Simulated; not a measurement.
Reactions of C4H6FN, SMILES `CC1=C(F)NC1`.

Computed with an electronic-structure code on PBE0-D4/def2-TZVP structures; ΔE is electronic, products minus reactants. CCSD(T)/CBS is the MP2 limit (def2-TZVPP, def2-QZVPP) plus CCSD(T) − MP2 in def2-TZVPP, frozen cores. This one scheme is used for every species, atoms too. DFT in def2-TZVPP. B3LYP here is the variant with VWN-RPA as its local correlation; programs differ in this. Open shells (•) are unrestricted, without spin–orbit coupling. Spin–orbit coupling would lower the free atoms: a little for C, F. def2 core potentials past Kr. Bonds to Br, Ga, Sb are less sure, by a few kJ/mol each and by 10 to 20 or more in all where they break to atoms, as the def2 sets lack core-valence functions. Scalar relativity is left out up to krypton. One conformer a species, not always the lowest.

```csv
reaction,B3LYP-D4 (eV),ωB97X-V (eV),MP2/CBS(def2) (eV),CCSD/CBS(def2) (eV)
`CC1=C(F)NC1` + `[OH][Ga]([Br])[O][SiH3]` → `C[O][Ga]([Br])[O][SiH3]` + `FC1=CCN1`,0.72,0.73,0.84,0.77
`CC1=C(F)NC1` → 4 C• + F• + 6 H• + N•,51.24,51.35,52.28,50.10
`CC1=C(F)NC1` → `C=C=C(F)CN`,0.26,0.52,0.54,0.37
`CC1=C(F)NC1` + `[OH][SbH][SiH3]` → `C[O][SbH][SiH3]` + `FC1=CCN1`,0.67,0.69,0.77,0.72
`CC1=C(F)NC1` → `FC1=CCN1` + `[CH2]` (triplet),4.60,4.77,4.80,4.54
`CC1=C(F)NC1` → `CNC#CCF`,0.45,0.70,0.60,0.57
`CC1=C(F)NC1` + H₂ → `FC1=CCN1` + CH₄,-0.57,-0.56,-0.52,-0.60
```

(1) Give the CCSD(T)/CBS values in the same order. (An estimate is asked.)

Largest T1 diagnostic: 0.014, for `[OH][SbH][SiH3]`.

Results:

(1) The program gave: 0.78, 51.04, 0.39, 0.72, 4.66, 0.61, -0.56 eV.

Wall times of runs on species here (2 to 12 atoms): PBE0-D4/def2-TZVPP single point (11 runs), 0.05 to 8.5 s each on 2 to 4 threads, plus one NVIDIA H100 GPU for one of the runs; CCSD(T)/def2-TZVPP single point (11 runs), 0.1 s to 5.4 min each on 2 to 4 threads, plus one NVIDIA H100 GPU for 2 of the runs. They ran on various AMD EPYC and Arm Neoverse processors (where recorded). Some hosts and some GPUs were shared with other jobs. The program was a development build.
